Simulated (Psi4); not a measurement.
The aim was a calculation of Br2, triplet, at a GFN2-xTB geometry (a higher spin typed on purpose: for a closed-shell molecule this is an excited state) with TPSS/pcseg-1 in Psi4 1.11.

Here is a job for Psi4.
```
memory 2 GB

molecule {
0 3
Br   -0.00000000   -0.00000000   -1.42665696
Br    0.00000000    0.00000000    1.42665696
}

set {
  basis pcseg-1
}

energy('tpss')
print_variables()
```

What the program printed (banner, timings and long lists left out):

```
  Energy threshold   = 1.00e-06
  Density threshold  = 1.00e-06
  Integral threshold = 1.00e-12

  ==> Primary Basis <==

  Basis Set: PCSEG-1
    Blend: PCSEG-1
    Number of shells: 22
    Number of basis functions: 54
    Number of Cartesian functions: 58
    Spherical Harmonics?: true
    Max angular momentum: 2

Traceback (most recent call last):
  File "psi4", line 375, in <module>
  File "<string>", line 22, in <module>
  File "site-packages/psi4/driver/driver.py", line 533, in energy
  File "site-packages/psi4/driver/procrouting/proc.py", line 2760, in run_scf
  File "site-packages/psi4/driver/procrouting/proc.py", line 1939, in scf_helper
  File "site-packages/psi4/driver/procrouting/proc.py", line 1438, in scf_wavefunction_factory

RuntimeError:
Fatal Error: RHF: RHF reference is only for singlets.
The most recent 5 function calls were:

psi::PsiException::PsiException(std::__cxx11::basic_string<char, std::char_traits<char>, std::allocator<char> >, char const*, int)

Printing out the relevant lines from the Psithon --> Python processed input file:
    Br   -0.00000000   -0.00000000   -1.42665696
    Br    0.00000000    0.00000000    1.42665696
    """)
    core.IO.set_default_namespace("")
    core.set_global_option("BASIS", "pcseg-1")
--> energy('tpss')
    print_variables()

!----------------------------------------------------------------------------------!
!                                                                                  !
! Fatal Error: RHF: RHF reference is only for singlets.                            !
! The most recent 5 function calls were:                                           !
! psi::PsiException::PsiException(std::__cxx11::basic_string<char,                 !
!     std::char_traits<char>, std::allocator<char> >, char const*, int)            !
!                                                                                  !
!----------------------------------------------------------------------------------!
```

Problem. Diagnose this run.

Solution. The reference was left at its restricted default for an open shell. The program stops before any SCF cycle: `Fatal Error: RHF: RHF reference is only for singlets.`. Mend: set reference uhf or uks.
```diff
   basis pcseg-1
+  reference uks
 }
```
The mended run converges to -5147.47822 Eh.
